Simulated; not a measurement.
Os2+, configuration [Xe] 4f14 5d6. Method: non-relativistic Kohn-Sham, BLYP, spin-unpolarised, spherical densities, point nucleus; relativity is left out, which matters for an element this heavy; computed with a radial shooting solver on a logarithmic mesh with Libxc functionals.

Normalised radial functions P(r) = r R(r), r in bohr:

| r | 4p | 4d | 4f |
|---|---|---|---|
| 0.003232 | 0.0207 | 0.0003 | 0.0000 |
| 0.004978 | 0.0459 | 0.0011 | 0.0000 |
| 0.007668 | 0.0981 | 0.0039 | 0.0000 |
| 0.01181 | 0.1979 | 0.0129 | 0.0002 |
| 0.01819 | 0.3636 | 0.0402 | 0.0008 |
| 0.02802 | 0.5718 | 0.1154 | 0.0040 |
| 0.04317 | 0.6746 | 0.2916 | 0.0174 |
| 0.06596 | 0.3794 | 0.5984 | 0.0653 |
| 0.1016 | -0.4415 | 0.9053 | 0.2121 |
| 0.1565 | -0.9814 | 0.7090 | 0.5479 |
| 0.2411 | -0.0053 | -0.3760 | 1.0478 |
| 0.3713 | 1.5166 | -1.4885 | 1.3830 |
| 0.5719 | 1.3835 | -1.3450 | 1.1987 |
| 0.881 | 0.4162 | -0.5074 | 0.6686 |
| 1.357 | 0.0376 | -0.0727 | 0.2256 |
| 2.09 | 0.0007 | -0.0029 | 0.0402 |
| 3.22 | 0.0000 | 0.0000 | 0.0029 |
| 4.959 | 0.0000 | 0.0000 | 0.0001 |

4p: eigenvalue -455.09 eV, 2 radial nodes at r = 0.0824, 0.241 bohr, <r> = 0.479 bohr, 90 % of the charge inside 0.694 bohr. 4d: eigenvalue -292.90 eV, 1 radial node at r = 0.213 bohr, <r> = 0.491 bohr, 90 % of the charge inside 0.734 bohr. 4f: eigenvalue -78.778 eV, 0 radial nodes, <r> = 0.541 bohr, 90 % of the charge inside 0.879 bohr.

The run behind this took 0.15 s on one thread (processor not recorded).
